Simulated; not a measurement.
Ionisation ladder of iridium, from Ir66+ to Ir73+. Each ion is in the ground configuration listed by NIST, and IE = E(next ion) - E(this ion). All-electron calculation, non-relativistic Kohn-Sham, TPSS, spin-polarised, spherical densities, point nucleus; open shells are filled with parallel spins first (spin-orbit coupling, left out, can overturn this in heavy ions); meta-GGA in the generalised Kohn-Sham scheme; relativity is left out, which matters for an element this heavy. Program: a radial shooting solver on a logarithmic mesh with Libxc functionals.

species  configuration  E (hartree)  IE, Delta-SCF (eV)  -e(HOMO) (eV)     HOMO  <r> HOMO (bohr)  IE, NIST (eV)    kind  error (eV)
Ir66+         [Ne] 3s1  -11464.0265              7229.4         7179.3    3s up            0.190           7850  theory      -620.6
Ir67+             [Ne]  -11198.3502             16857.0        16694.4       2p           0.0688          17040  theory      -183.0
Ir68+     [He] 2s2 2p5  -10578.8662             17179.9        17019.2  2p down           0.0685          17390  theory      -210.1
Ir69+     [He] 2s2 2p4   -9947.5171             17493.9        17339.3  2p down           0.0681          17770  theory      -276.1
Ir70+     [He] 2s2 2p3   -9304.6263             17931.0        17764.1    2p up           0.0676          18120  theory      -189.0
Ir71+     [He] 2s2 2p2   -8645.6731             18262.4        18097.5    2p up           0.0673          20210  theory     -1947.6
Ir72+     [He] 2s2 2p1   -7974.5429             18584.6        18426.0    2p up           0.0670          20650  theory     -2065.4
Ir73+         [He] 2s2   -7291.5709             19037.2        18924.4       2s           0.0795          21200  theory     -2162.8

Reference values: NIST Atomic Spectra Database (exp. = measured, semi-emp. = semi-empirical, theory = theoretical value adopted there). The ionisation energy per charge of the ion left behind rises most, in proportion, at Ir67+ ([Ne]), from 107.90 to 247.90 eV. Relativity is left out here, which matters for elements this heavy. Open shells are spherical and high-spin; term and fine-structure splittings are not resolved.

Timing: 9 timed runs behind this took 0.05 to 0.43 s of wall time each (median 0.06 s), on one thread (processor not recorded).
